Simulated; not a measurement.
Results of a calculation; reference values are marked as such.
Pa3+, configuration [Rn] 5f2. Level of theory: scalar-relativistic Kohn-Sham, r2SCAN, spin-polarised, spherical densities, finite nucleus; open shells are filled with parallel spins first (spin-orbit coupling, left out, can overturn this in heavy ions); meta-GGA in the generalised Kohn-Sham scheme; Fermi nuclear charge, rms radius 5.6995 fm (a radial shooting solver on a logarithmic mesh with Libxc functionals).

Radial electron density D(r) = 4 pi r^2 rho(r):

r (bohr)   D(r) (e/bohr)    spin D(r)
0.0006365          11.27  -0.00000390
0.000741           13.91  -0.00000480
0.0008558          16.92  -0.00000583
0.0009883          20.50  -0.00000705
0.001151           25.00  -0.00000858
0.001329           30.02   -0.0000103
0.001547           36.22   -0.0000124
0.001786           42.99   -0.0000147
0.002063           50.66   -0.0000174
0.002402           59.73   -0.0000206
0.002774           69.16   -0.0000240
0.003204           79.21   -0.0000280
0.003729           90.21   -0.0000329
0.004307           100.6   -0.0000384
0.004974           110.3   -0.0000451
0.005791           119.3   -0.0000545
0.006688           125.9   -0.0000665
0.007785           130.0   -0.0000848
0.008991           131.0    -0.000110
0.01038            129.1    -0.000147
0.01209            124.8    -0.000205
0.01396            119.8    -0.000284
0.01612            116.0    -0.000393
0.01877            115.7    -0.000548
0.02168            120.9    -0.000742
0.02503            132.1    -0.000987
0.02914            148.5     -0.00131
0.03366            164.5     -0.00170
0.03918            176.2     -0.00221
0.04525            177.7     -0.00276
0.05226            169.0     -0.00321
0.06084            153.8     -0.00300
0.07026            142.5    -0.000839
0.08115            142.0      0.00574
0.09447            153.9       0.0218
0.1091             167.6       0.0505
0.127              169.8       0.0993
0.1467             153.3        0.163
0.1694             126.4        0.235
0.1972             105.8        0.303
0.2278             105.2        0.338
0.263              116.8        0.320
0.3062             122.3        0.239
0.3536             108.8        0.123
0.4084             82.30       0.0187
0.4754             56.27     -0.00548
0.5491             43.06        0.114
0.6392             38.57        0.421
0.7382             35.40        0.824
0.8526             29.28         1.21
0.9925             21.35         1.49
1.146              15.43         1.57
1.324              11.88         1.45
1.541              9.503         1.18
1.78               7.323        0.861
2.055              4.964        0.556
2.393              2.734        0.307
2.763              1.268        0.155
3.217             0.4446       0.0675
3.715             0.1300       0.0269
4.291            0.03003      0.00904
4.995           0.004982      0.00225
5.769          0.0007288     0.000461

D(r) has 4 maxima, at r = 0.00878, 0.0431, 0.120, 0.299 bohr, and minima at 0.0176, 0.0761, 0.212 bohr, inside which lie 1.85, 10.88, 30.05 electrons.

Timing: the run behind this needed 0.39 s of wall time on one thread (processor not recorded).
